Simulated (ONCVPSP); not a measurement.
What one change does to a pseudopotential (astatine (At), ONCV)

ONCVPSP 4.0.1 input, shortened (lines: element, Z, core and valence counts, functional; n l f; lmax; l rc ep ncon nbas qcut; lloc lpopt rc5 dvloc0; l nproj debl; icmod fcfact rcfact), PBE, scalar-relativistic:

```
  At 85.00   10    5        4      upf
    1    0    2.00
    2    0    2.00
    2    1    6.00
    3    0    2.00
    3    1    6.00
    3    2   10.00
    4    0    2.00
    4    1    6.00
    4    2   10.00
    4    3   14.00
    5    0    2.00
    5    1    6.00
    5    2   10.00
    6    0    2.00
    6    1    4.00
    3
    0    1.45    0.00    4    8    9.10
    1    1.40    0.00    4    7    8.00
    2    1.70    0.00    4    9    9.50
    3    1.40    0.05    4    7    7.40
    4    5    0.95    6.00
    0    2    3.40
    1    2    0.60
    2    2    0.80
    3    1    2.60
    0    0.00    0.00
```

In the d channel the program set the typed energies aside and used -1.785, 0.250 Ha.

Change: fully relativistic; d: rc 1.4, qcut 11.5. In the d channel the program set the typed energies aside and used -1.719, 0.250 Ha (j = l + 1/2; the other j can differ).

Cutoffs: the cutoffs (Ha) at which the residual kinetic energy of the hardest occupied pseudo-wave falls to 1 and 0.1 mHa per electron; they do not see the model core or the augmentation charge, which bear on the density cutoff. Errors are all-electron minus pseudo energies relative to the spin-unpolarised reference configuration.

Problem. What does the change do?

Solution. The potential gets neither clearly harder nor softer (31 Ha and 37 Ha → 32 Ha and 37 Ha); the d channel sets the loose cutoff, while the largest relative change is in p, which becomes harder; of the 4 tests that both files solve, the error grows in 0 and shrinks in 4 by more than 15 % and 0.3 meV (median size 12.3 → 0.6 meV); neither file shows a bound ghost.

```tsv
quantity	base	changed
cutoff, loose	31 Ha	32 Ha
cutoff, tight	37 Ha	37 Ha
loose cutoff by channel	s 31 Ha, p 20 Ha, d 30 Ha	s 31 Ha, p 24 Ha, d 32 Ha
bound ghosts	none	none
GHOST(+) flags under 300 eV	s at 170.8 eV	s at 170.5 eV
error for 5s2 5p6 5d10 6s2 6p5, meV [ΔE -10.48 → -10.70 eV]	+4.6	-0.6
error for 5s2 5p6 5d10 6s2 6p3, meV [ΔE 18.70 → 18.94 eV]	-9.0	+0.5
error for 5s2 5p6 5d10 6s2 6p2, meV [ΔE 46.33 → 46.83 eV]	-23	+0.7
error for 5s2 5p6 5d9 6s2 6p6, meV [ΔE 24.26 → 23.55 eV]	-16	-6.6
s: phases at 1.47 bohr within 0.05 rad from the reference energy up to (Ha; the scan ends near 5)	to the end of the scan	to the end of the scan
```

Of two timed runs behind this, the shorter needed 5.8 s of wall time and the longer 9.3 s, on one thread (processor not recorded).
